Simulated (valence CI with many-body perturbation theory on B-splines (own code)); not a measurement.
**Fm⁸⁷⁺: calculated level list**

Computed by configuration interaction combined with many-body perturbation theory (CI+MBPT): three valence electrons over a frozen Dirac-Fock core [Ne], a basis of 11 s, 11 p, 9 d, 7 f, 5 g, 2 h, 1 i functions for each j, with the one-electron correlation potential Σ1, the two-electron term Σ2, the three-electron term Σ3, Breit, model QED; selected CI, second order for the rest (own B-spline code, finite nucleus).

No measured spectrum was set against this ion. As an estimate, large intervals hold to a few tenths of a per cent, small ones and those within an open d or f shell to about a per cent.

Levels 1 to 45 of 70, with energies above the lowest level, (3s^2 3p1/2) J=1/2. "Leading %" is the weight of the configuration and term that name the level; weights of strongly mixed levels are sums over their largest components and can fall short. In the jj column 3d3/2^4 stands for four electrons in 3d with j = 3/2. Lifetimes count E1, E2, E3, M1 and M2 decay at the calculated energies, and are blank where another channel may lead or the interval is too uncertain; long ones can be off by a factor of two.

```
No.  Configuration  Term    J  E (eV)  Leading %  Second component  Lifetime      g                Leading jj
  1          3s²3p   ²P°  1/2     0.0        100                              0.626        3s^2 3p1/2 (100 %)
  2          3s3p²    ⁴P  1/2   281.1         47     32 % 3s3p² ²S   10.9 ps  2.005        3s 3p1/2^2 (100 %)
  3          3s²3p   ²P°  3/2  1623.2         99                     25.9 ps  1.307         3s^2 3p3/2 (99 %)
  4          3s3p²    ⁴P  3/2  1855.6         85     11 % 3s3p² ²D   3.09 ps  1.579     3s 3p1/2 3p3/2 (98 %)
  5          3s3p²    ²D  5/2  1883.7         65     35 % 3s3p² ⁴P   26.7 ps  1.308     3s 3p1/2 3p3/2 (99 %)
  6          3s3p²    ²D  3/2  1905.4         34     33 % 3s²3d ²D    157 fs  0.961     3s 3p1/2 3p3/2 (66 %)
  7          3s3p²    ²P  1/2  1928.4         68     32 % 3s3p² ⁴P   19.1 fs  1.294    3s 3p1/2 3p3/2 (100 %)
  8          3s²3d    ²D  3/2  1977.2         65     22 % 3s3p² ²D   13.3 fs  0.842         3s^2 3d3/2 (65 %)
  9         3s3p3d   ⁴F°  3/2  2161.5         65   13 % 3s3p3d ²D°   7.11 ps  0.602     3s 3p1/2 3d3/2 (92 %)
 10         3s3p3d   ²F°  5/2  2191.9         37   37 % 3s3p3d ⁴F°   15.5 ps  0.990    3s 3p1/2 3d3/2 (100 %)
 11            3p³   ²P°  3/2  2192.7         31      18 % 3p³ ²D°    250 fs  1.150      3p1/2^2 3p3/2 (63 %)
 12         3s3p3d   ⁴D°  1/2  2234.8         52   42 % 3s3p3d ²P°   25.3 fs  0.413    3s 3p1/2 3d3/2 (100 %)
 13         3s3p3d   ⁴D°  3/2  2255.6         22   21 % 3s3p3d ²P°   13.6 fs  1.252     3s 3p1/2 3d3/2 (72 %)
 14          3s²3d    ²D  5/2  2281.7         99                      677 fs  1.176         3s^2 3d5/2 (99 %)
 15          3p²3d    ²D  3/2  2499.7         43     32 % 3p²3d ⁴F   3.17 ps  0.769      3p1/2^2 3d3/2 (99 %)
 16         3s3p3d   ⁴P°  5/2  2519.6         38   32 % 3s3p3d ⁴D°    701 fs  1.338    3s 3p1/2 3d5/2 (100 %)
 17         3s3p3d   ²F°  7/2  2543.2         41   36 % 3s3p3d ⁴F°    806 fs  1.214    3s 3p1/2 3d5/2 (100 %)
 18         3s3p3d   ²F°  5/2  2558.3         49   24 % 3s3p3d ²D°    742 fs  1.022    3s 3p1/2 3d5/2 (100 %)
 19         3s3p3d   ²P°  3/2  2562.4         39   31 % 3s3p3d ²D°    357 fs  1.113     3s 3p1/2 3d5/2 (98 %)
 20          3p²3d    ²D  5/2  2852.8         37     18 % 3p²3d ⁴D    690 fs  1.177      3p1/2^2 3d5/2 (99 %)
 21          3s3p²    ⁴P  5/2  3494.8         65     35 % 3s3p² ²D   79.2 fs  1.431        3s 3p3/2^2 (100 %)
 22          3s3p²    ²S  1/2  3551.0         67     21 % 3s3p² ⁴P   26.1 fs  1.943         3s 3p3/2^2 (99 %)
 23          3s3p²    ²P  3/2  3561.6         57     32 % 3s3p² ²D   12.8 fs  1.176         3s 3p3/2^2 (99 %)
 24            3p³   ²D°  5/2  3784.9         44   22 % 3s3p3d ⁴D°   67.5 fs  1.191     3s 3p3/2 3d3/2 (56 %)
 25            3p³   ⁴S°  3/2  3800.8         37      30 % 3p³ ²D°   26.6 fs  1.410      3p1/2 3p3/2^2 (67 %)
 26         3s3p3d   ⁴P°  1/2  3816.4         76    9 % 3s3p3d ⁴D°   31.7 fs  2.092     3s 3p3/2 3d3/2 (91 %)
 27         3s3p3d   ⁴D°  3/2  3819.4         35   20 % 3s3p3d ⁴P°   16.4 fs  1.232     3s 3p3/2 3d3/2 (76 %)
 28         3s3p3d   ²F°  7/2  3827.0         47   42 % 3s3p3d ⁴F°   34.8 fs  1.185     3s 3p3/2 3d3/2 (99 %)
 29            3p³   ²P°  1/2  3828.9         63   18 % 3s3p3d ²P°   24.3 fs  0.661      3p1/2 3p3/2^2 (63 %)
 30            3p³   ²D°  5/2  3834.2         35   23 % 3s3p3d ⁴F°   16.4 fs  1.119     3s 3p3/2 3d3/2 (64 %)
 31         3s3p3d   ²D°  3/2  3874.3         54   16 % 3s3p3d ⁴P°   11.4 fs  1.008     3s 3p3/2 3d3/2 (90 %)
 32         3s3p3d   ²F°  5/2  3890.0         49      20 % 3p³ ²D°   9.48 fs  0.997     3s 3p3/2 3d3/2 (80 %)
 33         3s3p3d   ²P°  1/2  3903.1         50      26 % 3p³ ²P°   8.87 fs  0.614     3s 3p3/2 3d3/2 (73 %)
 34          3p²3d    ²F  5/2  4078.5         44     32 % 3p²3d ⁴F   55.6 fs  0.944  3p1/2 3p3/2 3d3/2 (86 %)
 35          3p²3d    ⁴F  3/2  4092.6         40     25 % 3p²3d ⁴D   31.0 fs  0.863  3p1/2 3p3/2 3d3/2 (97 %)
 36          3p²3d    ⁴D  1/2  4097.7         80     16 % 3p²3d ²P   25.4 fs  0.165  3p1/2 3p3/2 3d3/2 (99 %)
 37          3p²3d    ²G  7/2  4105.3         57     25 % 3p²3d ²F   28.3 fs  0.989  3p1/2 3p3/2 3d3/2 (99 %)
 38         3s3p3d   ⁴F°  9/2  4112.8        100                     49.4 ps  1.307    3s 3p3/2 3d5/2 (100 %)
 39          3s3d²    ⁴F  3/2  4131.6         35     16 % 3p²3d ²D   18.0 fs  0.833         3s 3d3/2^2 (53 %)
 40          3p²3d    ⁴F  5/2  4136.6         25     24 % 3p²3d ²D   20.1 fs  1.081  3p1/2 3p3/2 3d3/2 (74 %)
 41          3p²3d    ²P  1/2  4142.8         26     26 % 3p²3d ⁴P   26.1 fs  1.711  3p1/2 3p3/2 3d3/2 (73 %)
 42         3s3p3d   ²D°  5/2  4145.0         44   39 % 3s3p3d ⁴P°    121 fs  1.331     3s 3p3/2 3d5/2 (99 %)
 43         3s3p3d   ⁴D°  7/2  4155.7         48   40 % 3s3p3d ²F°    334 fs  1.264     3s 3p3/2 3d5/2 (99 %)
 44         3s3p3d   ²D°  3/2  4163.5         45   35 % 3s3p3d ²P°    155 fs  1.121     3s 3p3/2 3d5/2 (99 %)
 45          3s3d²    ⁴F  3/2  4166.9         35     24 % 3p²3d ²D   11.6 fs  0.839  3p1/2 3p3/2 3d3/2 (55 %)
```

The ionisation energy to 3s² ¹S0 of the next ion comes out as 14402 eV (NIST: 14400 ± 250 eV (theoretical)). All 70 levels together are meant to be complete up to 4653.3 eV.

Time and hardware: the run behind this needed 96 s on one thread of Arm Neoverse V1. The host was shared with other jobs.
